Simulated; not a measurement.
Gas-phase electronic energies from the program, PBE0-D4/def2-TZVP geometries. CCSD(T)/CBS adds triple-zeta CCSD(T) − MP2 to the extrapolated MP2 energy (def2 sets, frozen cores). This one scheme is used for every species. DFT in def2-TZVPP. B3LYP here is the variant with VWN-RPA as its local correlation; programs differ in this. Each species was taken in one conformer, which may not be the lowest.

Consider the formal exchange of groups at the Si–O bond: `O[SiH2]C(F)Cl` + CH₄ → `C[SiH2]C(F)Cl` + H₂O.

`O[SiH2]C(F)Cl`:

Z-matrix (Å, degrees):
```
Si
C 1 1.908
O 1 1.639 2 109.5
H 1 1.480 2 109.4 3 -116.5
H 1 1.483 2 105.7 3 122.9
Cl 2 1.790 1 107.3 3 -56.5
F 2 1.367 1 111.0 3 -175.8
H 2 1.092 1 115.3 3 60.8
H 3 0.959 1 117.0 2 58.9
```

CH₄:

Cartesian coordinates in Å:
```
C 0.000 0.000 0.000
H -0.415 -0.271 -0.970
H -0.288 1.022 0.246
H 1.087 -0.072 -0.037
H -0.384 -0.679 0.761
```

`C[SiH2]C(F)Cl`:

```xyz
11

C    -1.378   -0.749    0.151
Si    0.233   -0.356   -0.692
C     1.141    1.022    0.270
F     0.374    2.159    0.320
Cl    1.465    0.470    1.936
H    -1.203   -1.113    1.165
H    -1.924   -1.515   -0.402
H    -2.004    0.144    0.208
H     0.023    0.158   -2.073
H     1.158   -1.517   -0.739
H     2.114    1.296   -0.144
```

H₂O:

Cartesian coordinates in Å:
```
O 0.318 0.203 0.096
H -0.098 -0.500 0.598
H -0.219 0.297 -0.694
```

```csv
level,ΔE (eV)
PBE-D4,0.91
PBE0-D4,0.92
B3LYP-D4,1.03
ωB97X-V,1.00
B3LYP,1.07
SCS-MP2/def2-TZVPP,1.04
CCSD(T)/def2-TZVPP,0.99
CCSD/CBS(def2),0.98
```

(1) What does CCSD(T)/CBS give? (An estimate is asked.)

Largest T1 diagnostic among the species: 0.011.

Results:

(1) The calculation gave: +0.97 eV. The listed levels differ from it by -0.06, -0.05, 0.06, 0.03, 0.10, 0.07, 0.02, 0.01 eV.

In def2-TZVPP, CCSD(T) changes the Hartree–Fock value by −0.19 eV (the triples alone add −0.02 eV) and MP2 changes it by −0.17 eV. The D4 term adds −0.04 eV with B3LYP and −0.02 eV with PBE0; it sums over pairs of atoms, weighted by their polarisabilities, and B3LYP, whose exchange is more repulsive, gets the larger term.

CCSD(T)/CBS has its own doubt, a few kJ/mol and more with outer-core shells, so smaller differences from it don't rank the levels.

Wall-clock times of runs on species here (3 to 11 atoms): PBE-D4/def2-TZVPP single point (4 runs), 0.25 to 2.2 s each on 2 to 4 threads; PBE0-D4/def2-TZVP vibrational analysis (2 runs), 0.8 to 1.7 s each on 2 threads; PBE0-D4/def2-TZVPP single point (4 runs), 0.2 to 2.8 s each on 2 to 4 threads; wB97X-V/def2-TZVPP single point (4 runs), 0.5 to 7 s each on 2 to 4 threads; PBE0-D4/def2-TZVP relaxation (4 runs), 0.8 to 28 s each on 2 to 4 threads; CCSD(T)/def2-TZVPP single point (4 runs), 0.3 s to 2.3 min each on 2 to 4 threads. They ran on Arm Neoverse V1 or Arm Neoverse V2 (where recorded). Some hosts were shared, and the program was a development build.
